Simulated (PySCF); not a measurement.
An unknown is described by computed data only.

Formula: C5H10S2.

| Quantity | Value |
| --- | --- |
| NMR, other nuclei | isotropic shieldings of nuclei other than C and H, by class: 422 (2 S) ppm [GIAO PBE0/pcSseg-1] |
| Rotational structure | rotational constants A, B, C: 2.368, 1.791, 1.284 GHz [GFN2-xTB] |
| Polarisability | 98.0 au [B3LYP/def2-SVPD] |
| 1H NMR | chemical shifts (computed TMS as zero) by class: 4.17 (1 H), 3.83 (1 H), 3.53 (2 H), 1.34 (6 H) ppm [GIAO PBE0/pcSseg-1] |
| Triplet | lowest triplet excitation (Tamm–Dancoff): 4.28 eV [TDA B3LYP/def2-SVPD] |
| 13C NMR | chemical shifts (computed TMS as zero) by class: 59.6 (2 C), 40.7 (1 C), 17.1 (2 C) ppm [GIAO PBE0/pcSseg-1] |
| Dipole | 1.51 D [B3LYP/def2-SVPD] |

The electronic properties come from PySCF, for the isolated species, density fitting. Levels stand in brackets. The structure is a single GFN2-xTB conformer in the gas phase; no vibrational or solvent corrections. Each NMR value is the plain mean over a class of atoms that symmetry, rotation or inversion makes alike.

Question: What is the compound? Reason from the data.

Answer: Numbering: `[CH3:1][C@@H:2]1[S:3][CH2:4][S:5][C@@H:6]1[CH3:7]`. Its formula, C5H10S2, gives 1 degree of unsaturation: 1 ring and 0 π bonds in the structure found. 5 carbons fall into 3 classes; from least to most shielded: ring sp3 carbon bound to sulfur [C2/C6] (59.6 ppm, 2 C, up to 4.4 ppm apart in this geometry), ring sp3 carbon bound to sulfur [C4] (40.7 ppm), methyl carbon [C1/C7] (17.1 ppm, 2 C). Hydrogen classes from least to most shielded: 1 H on an sp3 carbon bound to sulfur, C4 (4.17 ppm), 1 H on an sp3 carbon bound to sulfur, C4 (3.83 ppm), 2 H on 2 like atoms (sp3 carbon bound to sulfur), C2/C6 (3.53 ppm, a mean of values up to 1.2 ppm apart in this geometry), 6 H on 2 methyl carbons, C1/C7 (1.34 ppm, a mean of values up to 0.6 ppm apart in this geometry). The other shieldings belong to: 422 ppm, sulfide sulfur [S3/S5]. The optimised geometry has point group C1 and is an asymmetric top. Structure: `C[C@@H]1SCS[C@@H]1C`. Computed isomers that give other values at the same levels: `C[C@H]1CCSCS1` (13C chemical shifts (computed TMS as zero) by class: 48.7 (1 C), 46.5 (1 C), 40.3 (1 C), 39.4 (1 C), 23.8 (1 C) ppm); `CC1SCCCS1` (rotational constant A: 2.113 GHz; this holds for the one conformer computed); `CS[C@@H]1CC[C@H]1S` (smallest rotational constant: 0.924 GHz; this holds for the one conformer computed). The assignments are read from this structure; whether some other isomer fits the data as well wasn't checked.

Time and hardware: 5 timed runs behind this (inputs of 17 atoms) needed 21 to 92 s of wall time each (median 52 s), on one thread (processor not recorded). Among them: PBE0/pcSseg-1 NMR shielding (2 runs), 21 to 51 s each; TDDFT B3LYP/def2-SVPD, 92 s. The times give a sense of scale, and aren't a controlled comparison.
